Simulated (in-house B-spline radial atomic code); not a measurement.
Ionising Sg3+ with different functionals

Computed with a radial B-spline atomic code at the basis-set limit: four-component Dirac-Coulomb Hamiltonian, Fermi nucleus of rms radius 5.96664 fm, spin-restricted, spherical fractional occupations for the functionals. The ionisation energy is the difference of two self-consistent energies, [Rn] 5f14 6d3 → [Rn] 5f14 6d2, without Breit or QED terms; ε is the level of the shell that loses the electron (mean over j). The electron is taken from both j subshells in proportion to 2j + 1, so the result is a j average, not the step between ground levels.

Hybrids are left out here: with spherical fractional occupations of an open shell their exact exchange keeps a self-interaction that integer-occupation calculations don't have.

| method | rung | ΔSCF (eV) | -ε(6d) (eV) |
| --- | --- | --- | --- |
| LDA VWN5 | LDA | 34.92 | 29.46 |
| relativistic LDA | LDA | 34.92 | 29.47 |
| LDA PW92 | LDA | 34.91 | 29.46 |
| LDA exchange-only | LDA | 33.48 | 28.06 |
| PBE | GGA | 34.50 | 29.07 |
| PBEsol | GGA | 34.55 | 29.12 |
| BLYP | GGA | 34.50 | 29.05 |
| RPBE | GGA | 34.37 | 28.94 |
| PW91 | GGA | 34.60 | 29.16 |
| BP86 | GGA | 34.64 | 29.22 |
| AM05 | GGA | 34.54 | 29.10 |
| OLYP | GGA | 34.36 | 28.91 |

(1) How do they compare with the NIST value?

## Answers

(1) NIST lists 35.5 eV ± 0.5 (semi-empirical, ground level to ground level). Errors run from -2.02 to -0.58 eV. The correlated functionals all miss on the same side by more than they spread, so the cause is common to them (Breit-QED terms, spin polarisation, the choice among j levels, multiplet and fine-structure energies, or a listed next ion that isn't the cheapest removal here) and closeness doesn't rank the functionals.

Timing: 12 timed runs behind this took 5.3 to 6.7 s of wall time each (median 6.1 s), on one thread (processor not recorded).
